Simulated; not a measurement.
Reactions of C₈H₁₆ (`C=C(C)CC(C)(C)C`).

Isolated molecules relaxed with PBE0-D4/def2-TZVP; ΔE leaves out vibrations. CCSD(T)/CBS adds triple-zeta CCSD(T) − MP2 to the extrapolated MP2 energy (def2 sets, frozen cores). This one scheme is used for every species, atoms too. No spin–orbit coupling; open shells (•) take unrestricted orbitals. Spin–orbit coupling would lower the free atoms: a little for C. One conformer a species, not always the lowest.

(1) Order these by ΔE at CCSD(T)/CBS, lowest first. (An estimate is asked.)
A. `C=C(C)CC(C)(C)C` → isobutene + isobutene
B. `C=C(C)CC(C)(C)C` → `C[C@@H]1CCCC[C@H]1C`
C. `C=C(C)CC(C)(C)C` → 8 C• + 16 H•
D. `C=C(C)CC(C)(C)C` + NH₃ → `C=C(C)CN` + `CC(C)C`
E. `C=C(C)CC(C)(C)C` → `C[C@H]1CC[C@H](C)CC1`
F. `C=C(C)CC(C)(C)C` + H₂O → `CC(C)(C)CO` + propene

Largest T1 diagnostic: 0.010, for `C=CC`.

Results:

(1) E (-19.7 kcal/mol), B (-16.2 kcal/mol), D (+9.9 kcal/mol), F (+13.3 kcal/mol), A (+21.8 kcal/mol), C (+2336.9 kcal/mol).

Wall times of runs on species here: PBE0-D4/def2-TZVP vibrational analysis (5 runs), 0.8 to 95 s each. They ran on 2 to 4 threads of various AMD EPYC, Arm Neoverse and Intel Xeon processors (where recorded). Some shared hosts; development build.
